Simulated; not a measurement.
Results of a calculation; reference values are marked as such.
All-electron atom: Fm VI in [Rn] 5f9. Level of theory: scalar-relativistic Kohn-Sham, Slater X-alpha with alpha = 0.667, spin-polarised, spherical densities, point nucleus; open shells are filled with parallel spins first (spin-orbit coupling, left out, can overturn this in heavy ions) (a radial shooting solver on a logarithmic mesh with Libxc functionals).

Radial electron density D(r) = 4 pi r^2 rho(r):

```
   r/bohr * D(r) (the largest magnitude, 201, reaches the edge; | marks zero)
 0.001392 |             *
 0.001607 |               *
 0.001856 |                  *
 0.002143 |                     *
 0.002475 |                        *
 0.002859 |                           *
 0.003302 |                              *
 0.003844 |                                 *
 0.004439 |                                   *
 0.005126 |                                     *
  0.00592 |                                       *
 0.006837 |                                        *
 0.007896 |                                       *
  0.00912 |                                       *
  0.01053 |                                     *
  0.01216 |                                   *
  0.01416 |                                  *
  0.01635 |                                  *
  0.01889 |                                    *
  0.02181 |                                        *
  0.02519 |                                             *
  0.02909 |                                                  *
   0.0336 |                                                     *
   0.0388 |                                                      *
  0.04481 |                                                    *
  0.05217 |                                               *
  0.06024 |                                           *
  0.06958 |                                           *
  0.08035 |                                              *
   0.0928 |                                                   *
   0.1072 |                                                     *
   0.1238 |                                                 *
   0.1429 |                                          *
   0.1651 |                                   *
   0.1922 |                                  *
   0.2219 |                                     *
   0.2563 |                                       *
    0.296 |                                    *
   0.3419 |                            *
   0.3948 |                   *
    0.456 |              *
   0.5266 |             *
   0.6081 |             *
    0.708 |           *
   0.8176 |         *
   0.9443 |      *
    1.091 |     *
    1.259 |   *
    1.454 |  *
     1.68 | *
     1.94 |*
     2.24 *
    2.608 *
    3.012 *
    3.479 *
    4.018 *
     4.64 *
```

D(r) has 4 maxima, at r = 0.00712, 0.0373, 0.106, 0.256 bohr, and minima at 0.0150, 0.0658, 0.185 bohr, inside which lie 1.80, 10.68, 30.31 electrons.

Timing: the run behind this took 0.46 s of wall time on one thread (processor not recorded).
